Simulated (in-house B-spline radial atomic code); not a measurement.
PBEsol excitations of the thorium ion Th⁴⁺

Method: PBEsol. Computed with a B-spline radial code for spherical atoms: linear response of the closed shell [Xe] 4f14 5d10 6s2 6p6 with the functional's adiabatic kernel; scalar-relativistic (spin-free one-electron X2C), finite nucleus, no spin-orbit coupling, no double excitations, S, P, D and F terms only; shells from n = 4 respond. Only terms of natural parity with L up to 3 were computed.

Spin-orbit coupling is strong here, so these LS terms don't match observed levels.

Command:
```bash
python run_td.py task.json out
```
Settings (radii: box in bohr, nucleus in fm):
```
Z                        90
electrons                86
configuration            [Xe] 4f14 5d10 6s2 6p6
hamiltonian              x2c
method                   pbesol
box_radius               19.1
rms_radius               5.7848
intervals                70
```

Time taken, with all properties: 2.3 s on 1 thread of Intel(R) Xeon(R) 6975P-C (Granite Rapids), with other jobs on the host.

The lowest states, in the order of their Tamm-Dancoff energies; the method's threshold (minus the highest occupied level) is 55.22 eV. Labels give the largest channel, * marks a mixed state, and oscillator strengths are full-response dipole values. Semilocal kernels can invert the small singlet-triplet splittings of Rydberg terms. Energies in eV:

| state | full response | Tamm-Dancoff | oscillator strength |
| --- | --- | --- | --- |
| 6p → 5f 3D | ? | ? | - |
| 6p → 5f 1D | 21.260 | 21.483 | - |
| 6p → 6d 3P | 22.408 | 22.467 | - |
| 6p → 6d 3F | 22.761 | 22.818 | - |
| 6p → 6d 1F | 24.084 | 24.109 | - |
| 6p → 7s 3P | 25.950 | 25.959 | - |
| 6p → 7s 1P | 26.226 | 26.281 | 0.0468 |
| 6p → 6d 1P | 28.151 | 28.842 | 6.65 |
| 6p → 7p 3S | 32.15 | 32.16 | - |
| 6p → 7p 3D | ? | ? | - |

Problem. Where does 6p → 5f 3D lie?

Solution. At 18.095 eV in full response, 18.151 eV in Tamm-Dancoff.

Problem. Where does 6p → 7p 3D lie?

Solution. At 32.51 eV in full response, 32.52 eV in Tamm-Dancoff.

Problem. How large is the singlet-triplet splitting of 6p → 5f (D terms) in Tamm-Dancoff?

Solution. 3.33 eV, from the unrounded values.

Problem. What polarisabilities and dispersion coefficient does the method give?

Solution. Dipole 7.629 bohr³, quadrupole 28.44 bohr⁵, C6 54.49 hartree·bohr⁶ for two such species.
